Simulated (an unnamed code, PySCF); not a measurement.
Energy difference R1 → P1, each structure at its B3LYP-D3(BJ)/def2-TZVP stationary point, reached from a drawn start; harmonic modes at that level show minima.
P1, ClH9O4 (SMILES O.O.O.[Cl-].[OH3+]) (charge 0, multiplicity 1):
```tsv
atom	x (Å)	y (Å)	z (Å)
O	0.0068	0.0147	-1.4486
H	0.9592	0.0420	-1.0411
H	-0.4685	0.8289	-1.0314
H	-0.4260	-0.7995	-0.9944
O	2.1437	0.1415	-0.0988
H	1.6691	0.1558	0.7763
H	2.7913	-0.5700	-0.0544
O	-0.9708	1.9006	-0.0658
H	-1.8878	2.1838	0.0042
H	-0.7169	1.4865	0.8041
O	-0.8342	-1.8706	0.0308
H	-1.7240	-2.2253	0.1224
H	-0.6163	-1.3847	0.8750
Cl	0.0743	0.0964	2.1215
```
R1, ClH9O4 (SMILES Cl.O.O.O.O) (charge 0, multiplicity 1):
```
atom    x (Å)    y (Å)    z (Å)
----  -------  -------  -------
O      1.0225   1.2309  -0.4640
H      0.0307   1.3377  -0.4257
H      1.3694   1.8900  -1.0732
O     -1.6167   1.2120  -0.3304
H     -1.7808   0.2358  -0.3144
H     -2.0437   1.5703   0.4541
O     -1.6989  -1.4726  -0.2002
H     -0.7311  -1.6584  -0.1687
H     -2.0665  -2.0406  -0.8838
O      1.0249  -1.5935  -0.1979
H      1.1910  -0.6799  -0.4932
H      1.4419  -1.6414   0.6715
H      1.7031   1.0245   1.1348
Cl     2.1543   0.5854   2.2914
```

P less R. No zero-point or thermal terms. One arrangement of each flexible species, with no search for the lowest. No counterpoise correction.

Cores are frozen in the correlated methods. CBS: X⁻³ extrapolation of the correlation energy, Hartree–Fock from the larger set.

The values were computed with the unnamed code with Gaussian orbitals; PySCF for the D3/D4 terms. No computed number here is a measurement.

The comparison value is -48.1 meV (MP2/CBS(aug-cc-pV(T+d)Z, aug-cc-pV(Q+d)Z) + ΔCCSD(T)/aug-cc-pV(D+d)Z). It is a level with limits of its own, not the exact answer.

Q: Order these levels by how close they come to the comparison value for the reaction energy, closest first: PBE-D3(BJ)/def2-TZVPPD, B97M-V/def2-TZVPPD, PBE0/def2-TZVPPD, revPBE-D3(BJ)/def2-TZVPPD, SVWN5/def2-TZVPPD. Give each level's value less the comparison value.

A: B97M-V/def2-TZVPPD (-4.6 meV), revPBE-D3(BJ)/def2-TZVPPD (-122.4 meV), PBE0/def2-TZVPPD (-132.5 meV), PBE-D3(BJ)/def2-TZVPPD (-205.7 meV), SVWN5/def2-TZVPPD (-580.1 meV)
